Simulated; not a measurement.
Program: an electronic-structure code.

Input file:

```yaml
crystal:
  periodic: [false, false, false]
  atoms:
    - { symbol: B, position_ang: [0.200572, -0.452245, 0.133243] }
    - { symbol: "N", position_ang: [0.117938, -0.126782, 1.534918] }
    - { symbol: H, position_ang: [-0.674862, -0.434444, 2.072566] }
    - { symbol: H, position_ang: [0.954979, -0.144896, 2.092722] }
    - { symbol: "N", position_ang: [1.434019, -0.483088, -0.538136] }
    - { symbol: H, position_ang: [1.470184, -0.576192, -1.536195] }
    - { symbol: H, position_ang: [2.306984, -0.226279, -0.119586] }
    - { symbol: O, position_ang: [-0.931479, -0.70448, -0.594512] }
    - { symbol: H, position_ang: [-1.744105, -0.642794, -0.104564] }
    - { symbol: O, position_ang: [-0.314763, 2.707818, 0.882897] }
    - { symbol: C, position_ang: [-1.623827, 2.756914, 0.424392] }
    - { symbol: H, position_ang: [-1.849949, 1.959588, -0.297906] }
    - { symbol: H, position_ang: [-2.367326, 2.697406, 1.235034] }
    - { symbol: H, position_ang: [-1.780334, 3.711505, -0.085132] }
    - { symbol: H, position_ang: [-0.14353, 1.826872, 1.22996] }
basis:
  gaussian: { orbitals: def2-SVP }
hamiltonian:
  xc: { name: BHLYP }
neb:
  order_check: false
  images: 2
  f_tol: 0.03
  max_iterations: 8
  climbing: true
  final_atoms:
    - { symbol: B, position_ang: [-0.20076908, 0.51488917, -0.58574841] }
    - { symbol: "N", position_ang: [-0.02929234, 0.18623136, 2.57982114] }
    - { symbol: H, position_ang: [-0.00838603, 0.49542713, 3.54278019] }
    - { symbol: H, position_ang: [0.73793747, -0.46339528, 2.46351529] }
    - { symbol: "N", position_ang: [1.07404681, -0.08826039, -0.67092153] }
    - { symbol: H, position_ang: [1.25506414, -0.97391544, -1.10257981] }
    - { symbol: H, position_ang: [1.90078393, 0.43023798, -0.43909312] }
    - { symbol: O, position_ang: [-1.35433793, -0.09415759, -0.98290679] }
    - { symbol: H, position_ang: [-1.25234939, -0.99725424, -1.26280117] }
    - { symbol: O, position_ang: [-0.26793838, 1.78131285, -0.08590838] }
    - { symbol: C, position_ang: [-1.50177559, 2.39245747, 0.1631603] }
    - { symbol: H, position_ang: [-2.17731395, 2.30985183, -0.69262074] }
    - { symbol: H, position_ang: [-1.99226304, 1.94002801, 1.03145916] }
    - { symbol: H, position_ang: [-1.32390264, 3.45007409, 0.37076058] }
    - { symbol: H, position_ang: [0.19499703, 0.98537604, 2.00078429] }
  initial_path: idpp
  relax_end_points: true
```

Command:

```bash
$ dft run input.yaml --threads 4 --pin off --max-ram 5120MiB --backend cpu --events-out ev --progress --plain --runs-dir out
```

Question: What does the program answer?

Answer: The program refused the input.

```
Error: invalid value for `basis.gaussian`: such a run doesn't read neb.relax_end_points; remove what it names
```

The BHLYP/def2-SVP path search behind this (15 atoms in its input) lasted 0.02 s of wall time on 4 threads of Arm Neoverse V2. The host was shared with other jobs. The program was a development build.
